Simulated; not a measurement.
Isolated molecules relaxed with PBE0-D4/def2-TZVP; ΔE leaves out vibrations. CCSD(T)/CBS is the MP2 limit (def2-TZVPP, def2-QZVPP) plus CCSD(T) − MP2 in def2-TZVPP, frozen cores. This one scheme is used for every species. One conformer a species, not always the lowest.

Consider the ligand exchange at a B–C bond: `BS/C=C/BC` + CH₃OH → `CBOC` + `BSC=C`.

| species | CCSD/def2-TZVPP energy (Eh) |
| --- | --- |
| `BS/C=C/BC` | -566.16392 |
| CH₃OH | -115.54074 |
| `CBOC` | -180.20626 |
| `BSC=C` | -501.54571 |

(1) Work out ΔE.

Largest T1 diagnostic among the species: 0.014.

Answers

(1) ΔE = (-180.20626) + (-501.54571) − (-566.16392) − (-115.54074) = -0.04731 Eh = -29.7 kcal/mol. CCSD(T)/CBS gives -28.9 kcal/mol.

The D4 term adds +0.9 kcal/mol with B3LYP and +0.6 kcal/mol with PBE0; it sums over pairs of atoms, weighted by their polarisabilities, and B3LYP, whose exchange is more repulsive, gets the larger term. In def2-TZVPP, CCSD(T) changes the Hartree–Fock value by +1.2 kcal/mol (the triples alone add +0.3 kcal/mol) and MP2 changes it by +2.0 kcal/mol.

B3LYP here is the variant with VWN-RPA as its local correlation; programs differ in this.

Wall times of runs on species here (6 to 14 atoms): PBE0-D4/def2-TZVPP single point (4 runs), 1.2 to 3.6 s each on 2 to 4 threads; PBE0-D4/def2-TZVP vibrational analysis (3 runs), 29 s to 2.5 min each on 2 threads. The processor was AMD EPYC 7B13 (where recorded). Some hosts were shared, so the times are rough. The program was a development build.
